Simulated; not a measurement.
All-electron atom: the polonium ion Po15+ in [Xe] 4f14 5d1.

Calculated with a radial shooting solver on a logarithmic mesh with Libxc functionals: non-relativistic Kohn-Sham, LDA (Slater exchange, Perdew-Wang correlation), spin-unpolarised, spherical densities, point nucleus; relativity is left out, which matters for an element this heavy.

Energy parts (hartree):
| part | energy |
|---|---|
| total | -20599.3690 |
| kinetic | 20593.5073 |
| electron-nucleus | -48241.8115 |
| Hartree | 7405.4574 |
| exchange-correlation | -356.5222 |

Orbitals (lengths in bohr, moments of r in powers of bohr; <r^-3> diverges for s and p1/2; r(90%) holds 90 % of the orbital's charge):
orbital	occ.	eigenvalue (hartree)	<r^2>	<r^-3>	r(90%)
1s	2	-3062.047	0.0004340	-	0.0320
2s	2	-528.3175	0.006713	-	0.116
2p	6	-509.8301	0.004940	21140	0.103
3s	2	-135.6341	0.04109	-	0.277
3p	6	-126.7598	0.03767	4682	0.269
3d	10	-110.1551	0.02877	842.4	0.242
4s	2	-39.07470	0.1912	-	0.588
4p	6	-35.13152	0.1940	1153	0.597
4d	10	-27.82125	0.1980	186.9	0.614
4f	14	-17.83741	0.2018	44.55	0.647
5s	2	-14.87953	0.7992	-	1.19
5p	6	-13.38523	0.8677	281.6	1.24
5d	1	-10.76571	1.042	40.58	1.37

The highest occupied level is 5d at -292.95 eV. Virial ratio -V/T = 2.00028. Summed over all electrons, <r^2> = 14.84 bohr^2, which gives a Langevin (diamagnetic) susceptibility term of -11.8 x 10^-6 cm^3/mol.

Run time: the calculation behind this took 0.11 s of wall time on one thread (processor not recorded).
